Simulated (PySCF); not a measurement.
Compound: Hf(C5H4Cl)Cl3, C5H4Cl4Hf (singlet state).
Geometry (PBE0-D3(BJ)/def2-SVP, Å), atoms numbered from 1 in this order:
```xyz
14
C5H4Cl4Hf angstrom
Hf     0.074    0.029   -1.355
C      0.529   -0.986    0.895
Cl     1.407   -2.458    0.946
C     -0.877   -0.874    0.781
C     -1.184    0.508    0.740
C      0.029    1.236    0.823
C      1.098    0.311    0.915
H     -1.577   -1.706    0.727
H     -2.180    0.937    0.638
H      0.126    2.321    0.798
H      2.160    0.538    0.984
Cl     2.294    0.044   -2.133
Cl    -0.956    1.887   -2.362
Cl    -0.963   -1.831   -2.353
```

Definitions: NICS(0) = −σiso at the ring centroid; NICS(1) = −σiso and NICS(1)zz = −σzz at ±1 Å along the ring normal z. Level: GIAO B3LYP/pcSseg-1 (def2-TZVP on Hf) (PySCF, non-relativistic apart from core potentials, gas phase) on the PBE0-D3(BJ)/def2-SVP geometry, one conformer. Atoms past krypton carry core potentials. Spin–orbit coupling is left out although an atom past zinc is present.

Ring bond lengths (Å): C2–C4 1.416, C4–C5 1.416, C5–C6 1.417, C6–C7 1.416, C7–C2 1.417.

What do the NICS probes read (ppm)?

```
          ring                   type  NICS(0)  NICS(1), two faces  NICS(1)zz, two faces  rms pucker (Å)  centre to ring atoms, mean (Å)
C2–C4–C5–C6–C7  5-membered carbocycle    -17.4       -23.8 / -10.5         -23.7 / -26.8            0.00                            1.20
```

What can be read from them?

- C2–C4–C5–C6–C7: mean NICS(1)zz -25.3 ppm, shielded. C2, C4, C5, C6, C7 have four or more neighbours, so the value isn't read as a sign of a π ring current. The two faces differ by 3.1 ppm, so no symmetry operation interchanges them.

At the second NICS(1) probe listed for ring C2–C4–C5–C6–C7, 1 Å off the ring, how large is the induced field along the normal in 7.05 T applied along it?

NICSzz × B0 = -26.8 ppm × 7.05 T = -189 μT, against the applied field.

Give the inner angles of the rings.

- C2–C4–C5–C6–C7: C2 109.1°, C4 107.1°, C5 108.3°, C6 108.3°, C7 107.1°; sum 540.0° against 540° for a flat convex ring.

How shielded are the nuclei of the rings and their hydrogens (means over atoms taken as equivalent)?

```
  atoms                      environment  σ isotropic (ppm)
     C2  carbon bonded to 2 C, Cl and Hf               48.9
C4 (×2)   carbon bonded to 2 C, Hf and H               58.3
C5 (×2)   carbon bonded to 2 C, Hf and H               61.5
H8 (×2)               hydrogen on carbon              24.86
H9 (×2)               hydrogen on carbon              25.05
```

How do the values depend on the level or the medium?

| level | NICS(0), C2–C4–C5–C6–C7 | mean NICS(1)zz, C2–C4–C5–C6–C7 |
| --- | --- | --- |
| B3LYP/pcSseg-1 (def2-TZVP on Hf), gas | -17.4 | -25.3 |
| PBE0/pcSseg-1 (def2-TZVP on Hf), gas | -17.8 | -26.5 |

The geometry is the same throughout.

On an Arm Neoverse V1 with one thread, no GPU (shared host), this took 56 s and 1.5 GiB of memory at its peak. This is the whole shielding run at B3LYP/pcSseg-1 (def2-TZVP on Hf), SCF included.
